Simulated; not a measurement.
A set of 12 reactions (ligand exchange), with CCSD(T)/CBS values in kJ/mol:

| reaction | ΔE |
| --- | --- |
| `[BH2][GeH2][OH]` + `CN[SiH3]` → `BN(C)[SiH3]` + `[OH][GeH3]` | -158.8 |
| `[F][Hf]([F])([F])[Cl]` + NH₃ → `[NH2][Hf]([F])([F])[Cl]` + H–F | 102.8 |
| `C#CO[SiH2]Br` + `O[SiH3]` → `[SiH3]O[SiH2]Br` + `C#CO` | -26.4 |
| `O[SiH2][SiH](F)Cl` + `[OH][AlH2]` → `O[SiH2][O][AlH2]` + `F[SiH2]Cl` | -148.2 |
| `[Li-]1[O]C=CC=[O+]1` + `[Li][OH]` → `[Li][O][Li]` + `O=C/C=C\O` | 232.5 |
| `F[SiH2]N[SiH2][SiH3]` + `N[SiH2]O[SiH3]` → `[SiH3]N[SiH2]O[SiH3]` + `F[SiH2]N[SiH3]` | -59.2 |
| `[OH][GeH2][S]S` + H₂Te → `[OH][GeH2][TeH]` + `SS` | -13.6 |
| `C[CH2][AlH][SH]` + `NC[SiH3]` → `[SiH3]C[NH][AlH][SH]` + `CC` | -103.0 |
| `C[CH2][Mg][Cl]` + CH₃OH → `C[CH2][Mg][O]C` + HCl | 82.5 |
| `C[O][Ge][NH2]` + CH₃SH → `C[O][Ge][S]C` + NH₃ | -30.8 |
| `[OH][Al]([OH])[SH]` + CH₃OH → `C[O][Al]([OH])[SH]` + H₂O | 3.0 |
| `O[SiH2]C#[C][GeH3]` + `CO[SiH2]S` → `CO[SiH2][S][GeH3]` + `C#C[SiH2]O` | -35.5 |

Computed with an electronic-structure code on PBE0-D4/def2-TZVP structures; ΔE is electronic, products minus reactants. CCSD(T)/CBS adds triple-zeta CCSD(T) − MP2 to the extrapolated MP2 energy (def2 sets, frozen cores). This one scheme is used for every species. DFT in def2-TZVPP. B3LYP here is the variant with VWN-RPA as its local correlation; programs differ in this. Elements past krypton have def2 core potentials. For Br, Ge, Hf, Li, Mg, Te outer-core shells are correlated without core-valence functions, which leaves a few kJ/mol of doubt a bond. Scalar relativity is left out up to krypton. One conformer a species, not always the lowest.

Problem. Give the mean, mean absolute and largest difference (level minus CCSD(T)/CBS, kJ/mol) for: B3LYP-D4, B2PLYP, PBE, PBE0, B3LYP, MP2/def2-TZVPP, SCS-MP2/def2-TZVPP, CCSD/def2-TZVPP, CCSD(T)/def2-TZVPP, MP2/def2-QZVPP, SCS-MP2/def2-QZVPP, HF/CBS(def2), MP2/CBS(def2), CCSD/CBS(def2). (An estimate is asked.)

Solution. Computed: 
```json
{"level": "B3LYP-D4", "mean": "0.4", "mean absolute": "3.1", "largest": "8.1"}
{"level": "B2PLYP", "mean": "0.5", "mean absolute": "3.3", "largest": "9.3"}
{"level": "PBE", "mean": "5.1", "mean absolute": "9.3", "largest": "28.9"}
{"level": "PBE0", "mean": "5.1", "mean absolute": "6.0", "largest": "17.7"}
{"level": "B3LYP", "mean": "2.8", "mean absolute": "3.7", "largest": "12.6"}
{"level": "MP2/def2-TZVPP", "mean": "-2.8", "mean absolute": "4.1", "largest": "-10.0"}
{"level": "SCS-MP2/def2-TZVPP", "mean": "-1.6", "mean absolute": "4.8", "largest": "-13.1"}
{"level": "CCSD/def2-TZVPP", "mean": "1.5", "mean absolute": "3.3", "largest": "7.9"}
{"level": "CCSD(T)/def2-TZVPP", "mean": "0.5", "mean absolute": "2.1", "largest": "4.8"}
{"level": "MP2/def2-QZVPP", "mean": "-3.2", "mean absolute": "3.6", "largest": "-9.2"}
{"level": "SCS-MP2/def2-QZVPP", "mean": "-2.0", "mean absolute": "4.1", "largest": "-12.2"}
{"level": "HF/CBS(def2)", "mean": "4.2", "mean absolute": "14.6", "largest": "45.7"}
{"level": "MP2/CBS(def2)", "mean": "-3.3", "mean absolute": "3.6", "largest": "-8.7"}
{"level": "CCSD/CBS(def2)", "mean": "1.0", "mean absolute": "2.5", "largest": "9.2"}
```

The largest T1 diagnostic in the set is 0.021, for `[Li][O][Li]` (customary mark 0.02).

CCSD(T)/CBS is a level of theory with its own doubt, and the functionals carry their triple-zeta basis error, so these figures describe this set and don't rank the functionals.

Wall-clock times of runs on species here (2 to 14 atoms): PBE0-D4/def2-TZVPP single point (46 runs), 0.15 to 8.5 s each on 2 to 4 threads, plus one NVIDIA H100 GPU for 2 of the runs; B3LYP-D4/def2-TZVPP single point (46 runs), 0.25 to 13 s each on 2 to 4 threads, plus one NVIDIA H100 GPU for 2 of the runs; CCSD(T)/def2-QZVPP single point (19 runs), 0.75 s to 4.8 min each on 2 to 4 threads, plus one NVIDIA H100 GPU for 5 of the runs; PBE0-D4/def2-TZVP relaxation (46 runs), 0.65 s to 4 min each on 2 to 4 threads, plus one NVIDIA H100 GPU for 5 of the runs; CCSD(T)/def2-TZVPP single point (46 runs), 0.25 s to 11 min each on 2 to 4 threads, plus one NVIDIA H100 GPU for 7 of the runs; PBE0-D4/def2-TZVP vibrational analysis (40 runs), 0.8 s to 6.4 min each on 2 to 4 threads, plus one NVIDIA H100 GPU for 3 of the runs. They ran on various AMD EPYC, Arm Neoverse and Intel Xeon processors (where recorded). Some hosts and some GPUs were shared with other jobs. The program was a development build.
